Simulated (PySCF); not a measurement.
Species: C4H11OP2 (charge -1).
Structure used (GFN2-xTB), in Å, numbered top down from 1:
```xyz
18
C4H11OP2 angstrom
C      2.433   -1.005   -0.031
O      1.476   -0.276    0.679
C      1.151    0.951    0.037
P      0.611    0.918   -1.753
P     -1.399    0.203   -1.665
C     -2.260    1.310   -0.420
C     -1.317   -1.304   -0.561
H      3.420   -0.518    0.021
H      2.488   -1.998    0.419
H      2.137   -1.075   -1.086
H      2.040    1.603    0.045
H      0.392    1.411    0.675
H     -3.307    1.016   -0.342
H     -2.197    2.337   -0.781
H     -1.791    1.243    0.564
H     -2.326   -1.623   -0.299
H     -0.819   -2.099   -1.117
H     -0.742   -1.087    0.340
```

Mulliken charges (e) from the PBE0/pcSseg-1 density (PySCF), one withheld:

```csv
atom,bonded to,charge
C1,O2 H8 H9 H10,?
O2,C1 C3,-0.5176
C3,O2 P4 H11 H12,-0.1734
P4,C3 P5,-0.3617
P5,P4 C6 C7,-0.0282
C6,P5 H13 H14 H15,-0.4715
C7,P5 H16 H17 H18,-0.4733
H8,C1,+0.0422
H9,C1,+0.0700
H10,C1,+0.0940
H11,C3,+0.0819
H12,C3,+0.1023
H13,C6,+0.0885
H14,C6,+0.1083
H15,C6,+0.1064
H16,C7,+0.0807
H17,C7,+0.1070
H18,C7,+0.1477
```

What is the charge on C1?

The charges add up to the total charge, -1. The others sum to -0.9967, which leaves -0.0033 e for C1 (methoxy carbon); the computed value is -0.0031, the difference coming from rounding.

Add each hydrogen's charge to the atom that carries it.

C1 +0.2031, C3 +0.0108, C6 -0.1683, C7 -0.1379. Atoms without hydrogen keep their charges.

Across which bond do the charges differ most?

H18–C7: +0.1477 on H18 against -0.4733 on C7, a difference of 0.6210 e. The lower charge is on the more electronegative element of the two (Pauling values: C 2.55, H 2.20).

Take the bonds between elements whose Pauling electronegativities differ by more than 0.25. In how many does the more electronegative atom carry the lower charge?

In 15 of 16; it doesn't in C3–P4.

How much positive and how much negative charge does this set hold in all?

+1.0290 e on 11 atoms and -2.0288 e on 7.

The Mulliken scheme counts on each atom the diagonal of the density matrix times the overlap matrix over that atom's basis functions. The structure is a single GFN2-xTB conformer in the gas phase; no vibrational or solvent corrections. The pcSseg-1 basis has no diffuse functions, a weakness for an anion. The HOMO energy is positive at this level (+0.09 eV), so the outermost electrons may be held by the finite basis alone.

Timing: the PBE0/pcSseg-1 NMR shielding run behind this (18 atoms in its input) needed 83 s of wall time on one thread (processor not recorded).
